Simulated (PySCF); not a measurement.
Isomers C2H8BN:

A. SMILES [NH3+][BH2-]C=C
B. `CCNB`
C. SMILES CN(B)C

Spectrum 1. ¹³C{¹H} NMR (computed): δ 48.2 (CH2), 20.9 (CH3).

Spectrum 2. ¹³C{¹H} NMR (computed): δ 157.0 (CH), 135.5 (CH2).

Spectrum 3. ¹³C{¹H} NMR (computed): δ 46.2 (CH3).

[PySCF 2.14.0 with density-fitted response routines: B3LYP/pcJ-1 coupling constants (spin–dipole term left out of most H,H and C,H couplings); shielding tensors at PBE0/pcSseg-1 (GIAO); geometry from PBE0-D3(BJ)/def2-SVP; non-relativistic; isolated molecule; one conformer; equivalent nuclei averaged]

Chemical shifts δ = σref − σ; ¹³C (σref 184.41) against TMS, all at this level. Carbons bonded to boron are broad in practice. Shifts are as computed. Against solution values, carbons near 30 ppm lie about +2 ppm off and those near 130 ppm about +5 ppm. Of 1211 compounds with measured shifts, 218 miss one by over three times the rms of a fit or turn the order of signals round; such compounds aren't used in these exercises.

**Question.** Match each spectrum to its structure.

**Answer.** 1–B, 2–A, 3–C.

- Spectrum 1 (B): 2 ¹³C signals; δC 48.2 is an sp3 CH2 bonded to N; δC 20.9 is a methyl carbon.
- Spectrum 2 (A): 2 ¹³C signals; δC 157.0 is an alkene CH; δC 135.5 is a terminal =CH2 carbon.
- Spectrum 3 (C): a single ¹³C signal, at 46.2 ppm (methyl carbon bonded to N).

Wall-clock times with 12 atoms in the input: PBE0/pcSseg-1 NMR shielding (3 runs), 10 to 15 s each; B3LYP/pcJ-1 indirect spin-spin coupling (3 runs), 20 to 26 s each. They ran on one thread of Arm Neoverse N1 or Intel Xeon at 2.7 GHz (where recorded). The times give a sense of scale, and aren't a controlled comparison. Some hosts were shared with other jobs, which can slow a run.
